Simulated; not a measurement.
H$_{3}$BN, charge -1, singlet, geometry from GFN2-xTB (a state made from the parent by changing its charge) (a gas-phase anion, which may not be bound at this level), with bond 3-1 at 1.4 times its length; CASSCF(2,4)/cc-pVDZ.

Input for the program:
Input:
```yaml
crystal:
  periodic: [false, false, false]
  atoms:
    - {symbol: B, position_ang: [-0.63096042, 0.19639556, 0.00019177]}
    - {symbol: N, position_ang: [0.61830350, -0.31624432, -0.00197809]}
    - {symbol: H, position_ang: [-1.98131429, -0.85576131, -0.02069190]}
    - {symbol: H, position_ang: [-0.95785585, 1.41264181, 0.01640834]}
    - {symbol: H, position_ang: [1.38003234, 0.37423570, 0.01120453]}
basis:
  gaussian:
    orbitals: cc-pVDZ
hamiltonian:
  xc: hf
total_charge: -1
magnetization: {spin_polarized: false}
correlation: {active_space: {window: {electrons: 2, orbitals: 4}}}
```

Q: Write the output that the program gives for this input, abridged.

A: 
```
Functional definition: HF
399 factors; integrals over basis functions are off by at most 1.2e-3 eV
mean field evaluation 1: about -2198.0894 eV, gradient 1.6e1 eV
mean field evaluation 2: about -2198.0910 eV, gradient 1.6e1 eV
mean field evaluation 4: about -2199.1693 eV, gradient 2.5e0 eV
mean field evaluation 8: about -2199.1976 eV, gradient 1.2e-3 eV
mean field -2199.19764223 eV, -80.8190226822 hartree, gradient 2.2e-6 eV, S^2 0.000000; 0 other end points of the search recorded, 0 dependent functions left out
reference -2199.19764223 eV, -80.8190226822 hartree; 8, 8 occupied and 35, 35 virtual orbitals, 399 factors
state -2199.98730451 eV, -80.8480422356 hartree
the orbitals are reached from a further start. From the first start the search ends at -2199.94460459 eV, -80.8464730428 hartree
Total energy: -2199.98730451 eV, -80.8480422356 hartree
```
